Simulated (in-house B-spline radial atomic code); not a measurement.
Orbital energies and mean radii along the 45-electron series, configuration [Kr] 4d9. The effective charge is n√(-2ε), a non-relativistic measure. Computed with a B-spline radial code for spherical atoms: Dirac-Hartree-Fock, average of the configuration, finite nuclei.

For ions that NIST doesn't list, the configuration is carried over from the isoelectronic series.

```json
{"ion": "Bk52+", "Z": "97", "energy of 4d3/2 (Eh)": "-118.91", "mean radius of 4d3/2 (bohr)": "0.28857", "energy of 3d3/2 (Eh)": "-256.55", "mean radius of 3d3/2 (bohr)": "0.12454", "energy of 4p3/2 (Eh)": "-129.33", "mean radius of 4p3/2 (bohr)": "0.30031", "effective charge of 4d3/2": "61.686"}
{"ion": "Cf53+", "Z": "98", "energy of 4d3/2 (Eh)": "-122.99", "mean radius of 4d3/2 (bohr)": "0.28421", "energy of 3d3/2 (Eh)": "-264.46", "mean radius of 3d3/2 (bohr)": "0.12286", "energy of 4p3/2 (Eh)": "-133.59", "mean radius of 4p3/2 (bohr)": "0.29602", "effective charge of 4d3/2": "62.736"}
{"ion": "Es54+", "Z": "99", "energy of 4d3/2 (Eh)": "-127.14", "mean radius of 4d3/2 (bohr)": "0.27997", "energy of 3d3/2 (Eh)": "-272.5", "mean radius of 3d3/2 (bohr)": "0.12122", "energy of 4p3/2 (Eh)": "-137.92", "mean radius of 4p3/2 (bohr)": "0.29185", "effective charge of 4d3/2": "63.785"}
{"ion": "Fm55+", "Z": "100", "energy of 4d3/2 (Eh)": "-131.36", "mean radius of 4d3/2 (bohr)": "0.27585", "energy of 3d3/2 (Eh)": "-280.67", "mean radius of 3d3/2 (bohr)": "0.11962", "energy of 4p3/2 (Eh)": "-142.32", "mean radius of 4p3/2 (bohr)": "0.28779", "effective charge of 4d3/2": "64.836"}
{"ion": "Md56+", "Z": "101", "energy of 4d3/2 (Eh)": "-135.66", "mean radius of 4d3/2 (bohr)": "0.27183", "energy of 3d3/2 (Eh)": "-288.95", "mean radius of 3d3/2 (bohr)": "0.11806", "energy of 4p3/2 (Eh)": "-146.79", "mean radius of 4p3/2 (bohr)": "0.28383", "effective charge of 4d3/2": "65.886"}
{"ion": "No57+", "Z": "102", "energy of 4d3/2 (Eh)": "-140.02", "mean radius of 4d3/2 (bohr)": "0.26793", "energy of 3d3/2 (Eh)": "-297.37", "mean radius of 3d3/2 (bohr)": "0.11653", "energy of 4p3/2 (Eh)": "-151.33", "mean radius of 4p3/2 (bohr)": "0.27997", "effective charge of 4d3/2": "66.937"}
{"ion": "Lr58+", "Z": "103", "energy of 4d3/2 (Eh)": "?", "mean radius of 4d3/2 (bohr)": "?", "energy of 3d3/2 (Eh)": "?", "mean radius of 3d3/2 (bohr)": "?", "energy of 4p3/2 (Eh)": "?", "mean radius of 4p3/2 (bohr)": "?", "effective charge of 4d3/2": "?"}
{"ion": "Rf59+", "Z": "104", "energy of 4d3/2 (Eh)": "-148.96", "mean radius of 4d3/2 (bohr)": "0.26042", "energy of 3d3/2 (Eh)": "-314.59", "mean radius of 3d3/2 (bohr)": "0.11357", "energy of 4p3/2 (Eh)": "-160.63", "mean radius of 4p3/2 (bohr)": "0.27253", "effective charge of 4d3/2": "69.041"}
{"ion": "Db60+", "Z": "105", "energy of 4d3/2 (Eh)": "-153.53", "mean radius of 4d3/2 (bohr)": "0.2568", "energy of 3d3/2 (Eh)": "-323.39", "mean radius of 3d3/2 (bohr)": "0.11214", "energy of 4p3/2 (Eh)": "-165.39", "mean radius of 4p3/2 (bohr)": "0.26894", "effective charge of 4d3/2": "70.093"}
{"ion": "Sg61+", "Z": "106", "energy of 4d3/2 (Eh)": "-158.18", "mean radius of 4d3/2 (bohr)": "0.25328", "energy of 3d3/2 (Eh)": "-332.32", "mean radius of 3d3/2 (bohr)": "0.11074", "energy of 4p3/2 (Eh)": "-170.22", "mean radius of 4p3/2 (bohr)": "0.26544", "effective charge of 4d3/2": "71.146"}
{"ion": "Bh62+", "Z": "107", "energy of 4d3/2 (Eh)": "-162.9", "mean radius of 4d3/2 (bohr)": "0.24985", "energy of 3d3/2 (Eh)": "-341.38", "mean radius of 3d3/2 (bohr)": "0.10937", "energy of 4p3/2 (Eh)": "-175.13", "mean radius of 4p3/2 (bohr)": "0.26203", "effective charge of 4d3/2": "72.2"}
{"ion": "Hs63+", "Z": "108", "energy of 4d3/2 (Eh)": "-167.69", "mean radius of 4d3/2 (bohr)": "0.2465", "energy of 3d3/2 (Eh)": "-350.56", "mean radius of 3d3/2 (bohr)": "0.10803", "energy of 4p3/2 (Eh)": "-180.11", "mean radius of 4p3/2 (bohr)": "0.25869", "effective charge of 4d3/2": "73.254"}
{"ion": "Mt64+", "Z": "109", "energy of 4d3/2 (Eh)": "-172.56", "mean radius of 4d3/2 (bohr)": "0.24323", "energy of 3d3/2 (Eh)": "-359.88", "mean radius of 3d3/2 (bohr)": "0.10672", "energy of 4p3/2 (Eh)": "-185.16", "mean radius of 4p3/2 (bohr)": "0.25542", "effective charge of 4d3/2": "74.309"}
{"ion": "Ds65+", "Z": "110", "energy of 4d3/2 (Eh)": "-177.49", "mean radius of 4d3/2 (bohr)": "0.24004", "energy of 3d3/2 (Eh)": "-369.33", "mean radius of 3d3/2 (bohr)": "0.10543", "energy of 4p3/2 (Eh)": "-190.28", "mean radius of 4p3/2 (bohr)": "0.25224", "effective charge of 4d3/2": "75.365"}
{"ion": "Rg66+", "Z": "111", "energy of 4d3/2 (Eh)": "-182.5", "mean radius of 4d3/2 (bohr)": "0.23692", "energy of 3d3/2 (Eh)": "-378.91", "mean radius of 3d3/2 (bohr)": "0.10417", "energy of 4p3/2 (Eh)": "-195.48", "mean radius of 4p3/2 (bohr)": "0.24912", "effective charge of 4d3/2": "76.421"}
{"ion": "Cn67+", "Z": "112", "energy of 4d3/2 (Eh)": "?", "mean radius of 4d3/2 (bohr)": "?", "energy of 3d3/2 (Eh)": "?", "mean radius of 3d3/2 (bohr)": "?", "energy of 4p3/2 (Eh)": "?", "mean radius of 4p3/2 (bohr)": "?", "effective charge of 4d3/2": "?"}
{"ion": "Fl69+", "Z": "114", "energy of 4d3/2 (Eh)": "?", "mean radius of 4d3/2 (bohr)": "?", "energy of 3d3/2 (Eh)": "?", "mean radius of 3d3/2 (bohr)": "?", "energy of 4p3/2 (Eh)": "?", "mean radius of 4p3/2 (bohr)": "?", "effective charge of 4d3/2": "?"}
{"ion": "Mc70+", "Z": "115", "energy of 4d3/2 (Eh)": "-203.28", "mean radius of 4d3/2 (bohr)": "0.22515", "energy of 3d3/2 (Eh)": "-418.53", "mean radius of 3d3/2 (bohr)": "0.099364", "energy of 4p3/2 (Eh)": "-217.01", "mean radius of 4p3/2 (bohr)": "0.23731", "effective charge of 4d3/2": "80.652"}
{"ion": "Lv71+", "Z": "116", "energy of 4d3/2 (Eh)": "-208.65", "mean radius of 4d3/2 (bohr)": "0.22237", "energy of 3d3/2 (Eh)": "-428.77", "mean radius of 3d3/2 (bohr)": "0.098221", "energy of 4p3/2 (Eh)": "-222.57", "mean radius of 4p3/2 (bohr)": "0.23451", "effective charge of 4d3/2": "81.712"}
{"ion": "Ts72+", "Z": "117", "energy of 4d3/2 (Eh)": "-214.1", "mean radius of 4d3/2 (bohr)": "0.21964", "energy of 3d3/2 (Eh)": "-439.14", "mean radius of 3d3/2 (bohr)": "0.097099", "energy of 4p3/2 (Eh)": "-228.22", "mean radius of 4p3/2 (bohr)": "0.23178", "effective charge of 4d3/2": "82.773"}
{"ion": "Og73+", "Z": "118", "energy of 4d3/2 (Eh)": "-219.63", "mean radius of 4d3/2 (bohr)": "0.21698", "energy of 3d3/2 (Eh)": "-449.64", "mean radius of 3d3/2 (bohr)": "0.095998", "energy of 4p3/2 (Eh)": "-233.94", "mean radius of 4p3/2 (bohr)": "0.22909", "effective charge of 4d3/2": "83.834"}
```

(1) Fill in the row of Lr58+.

(2) Fill in the row of Cn67+.

(3) Fill in the row of Fl69+.

(4) How does the screening of 4d3/2 change?

## Answers

(1) energy of 4d3/2 (Eh): -144.45; mean radius of 4d3/2 (bohr): 0.26412; energy of 3d3/2 (Eh): -305.92; mean radius of 3d3/2 (bohr): 0.11503; energy of 4p3/2 (Eh): -155.95; mean radius of 4p3/2 (bohr): 0.2762; effective charge of 4d3/2: 67.989.

(2) energy of 4d3/2 (Eh): -187.59; mean radius of 4d3/2 (bohr): 0.23388; energy of 3d3/2 (Eh): -388.61; mean radius of 3d3/2 (bohr): 0.10293; energy of 4p3/2 (Eh): -200.75; mean radius of 4p3/2 (bohr): 0.24607; effective charge of 4d3/2: 77.478.

(3) energy of 4d3/2 (Eh): -197.97; mean radius of 4d3/2 (bohr): 0.22799; energy of 3d3/2 (Eh): -408.43; mean radius of 3d3/2 (bohr): 0.10053; energy of 4p3/2 (Eh): -211.51; mean radius of 4p3/2 (bohr): 0.24017; effective charge of 4d3/2: 79.593.

(4) Z less the effective charge goes from 35.31 at Z = 97 to 34.17 at Z = 118.

Time and hardware: 21 timed runs behind this took 0.54 to 2 s of wall time each (median 0.7 s), on one thread (processor not recorded).
